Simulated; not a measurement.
A set of 12 reactions (ligand exchange), with CCSD(T)/CBS values in kJ/mol:

| reaction | ΔE |
| --- | --- |
| `CO[CH2][AlH][SiH3]` + HCl → `[SiH3][AlH][Cl]` + `COC` | -193.5 |
| `C#[C][AlH][NH2]` + `BO` → `B[O][AlH][NH2]` + `C#C` | -70.5 |
| `[NH2][SnH2][Cl]` + `N=C=O` → `O=C=[N][SnH2][Cl]` + NH₃ | -46.2 |
| `[SiH3][SiH2][SiH2][GeH3]` + `CCCO` → `CCCO[SiH3]` + `[SiH3][SiH2][GeH3]` | -78.6 |
| `[SiH3]S[SiH]1CO1` + `N=C(O)F` → `N=C(F)O[SiH3]` + `S[SiH]1CO1` | -3.2 |
| `O[SiH](F)C[SiH3]` + `S[SiH2]Cl` → `O[SiH](F)S[SiH2]Cl` + `C[SiH3]` | -60.0 |
| `NC([SiH3])S[SiH3]` + `[OH][In]([Cl])[O][SiH3]` → `[SiH3][O][In]([Cl])[O][SiH3]` + `NC([SiH3])S` | -42.1 |
| `C[SiH2]BO[SiH3]` + `[SiH3]S` → `C[SiH2]S[SiH3]` + `BO[SiH3]` | -96.4 |
| `[SiH3]OBS` + `[OH][Mg][Cl]` → `[SiH3][O][Mg][Cl]` + `OBS` | -37.4 |
| `C/C(Cl)=N\[SiH3]` + `[SiH3]P` → `[SiH3]P[SiH3]` + `CC(=N)Cl` | 1.7 |
| `[F][AlH][O][SiH3]` + CH₃NH₂ → `C[NH][AlH][F]` + `O[SiH3]` | 70.0 |
| `S=C[SiH2]S` + `O[SiH3]` → `[SiH3]O[SiH2]S` + `C=S` | -114.9 |

Program: an electronic-structure code. Geometries: PBE0-D4/def2-TZVP. ΔE: electronic, gas phase. CCSD(T)/CBS is the MP2 limit (def2-TZVPP, def2-QZVPP) plus CCSD(T) − MP2 in def2-TZVPP, frozen cores. This one scheme is used for every species. DFT in def2-TZVPP. B3LYP here is the variant with VWN-RPA as its local correlation; programs differ in this. Elements past krypton have def2 core potentials. For Ge, In, Mg, Sn outer-core shells are correlated without core-valence functions, which leaves a few kJ/mol of doubt a bond. Scalar relativity is left out up to krypton. One conformer a species, not always the lowest.

Task: Give the mean, mean absolute and largest difference (level minus CCSD(T)/CBS, kJ/mol) for: PBE-D4, PBE0-D4, B3LYP-D4, ωB97X-V, B2PLYP, PBE, r2SCAN, B3LYP, HF/def2-TZVPP, MP2/def2-TZVPP, SCS-MP2/def2-TZVPP, CCSD(T)/def2-TZVPP, HF/CBS(def2), CCSD/CBS(def2). (Estimate.)

Result: Computed: 
```tsv
level	mean	mean absolute	largest
PBE-D4	8.4	11.9	24.8
PBE0-D4	4.9	7.2	17.1
B3LYP-D4	1.2	2.9	6.7
ωB97X-V	0.6	1.0	3.6
B2PLYP	-0.7	3.2	-8.2
PBE	8.0	10.9	21.7
r2SCAN	1.9	3.5	10.0
B3LYP	0.6	4.0	9.3
HF/def2-TZVPP	-9.3	14.9	-29.3
MP2/def2-TZVPP	-1.4	2.6	-8.8
SCS-MP2/def2-TZVPP	-2.7	4.3	-13.0
CCSD(T)/def2-TZVPP	0.3	1.9	4.3
HF/CBS(def2)	-10.1	16.3	-31.9
CCSD/CBS(def2)	-1.4	2.5	-5.7
```

The largest T1 diagnostic in the set is 0.018, for `N=C=O` (customary mark 0.02).

CCSD(T)/CBS is a level of theory with its own doubt, and the functionals carry their triple-zeta basis error, so these figures describe this set and don't rank the functionals.

Wall times of runs on species here (2 to 15 atoms): PBE-D4/def2-TZVPP single point (47 runs), 0.25 to 17 s each on 2 to 8 threads, plus one NVIDIA H100 GPU for 2 of the runs; wB97X-V/def2-TZVPP single point (47 runs), 0.6 to 36 s each on 2 to 8 threads, plus one NVIDIA H100 GPU for 2 of the runs; MP2/def2-QZVPP single point (36 runs), 4.2 to 57 s each on 2 to 8 threads, plus one NVIDIA H100 GPU for 3 of the runs; PBE0-D4/def2-TZVP vibrational analysis (37 runs), 1.5 s to 4.5 min each on 2 to 8 threads. They ran on various AMD EPYC, Arm Neoverse and Intel Xeon processors (where recorded). Some hosts and some GPUs were shared with other jobs. The program was a development build.
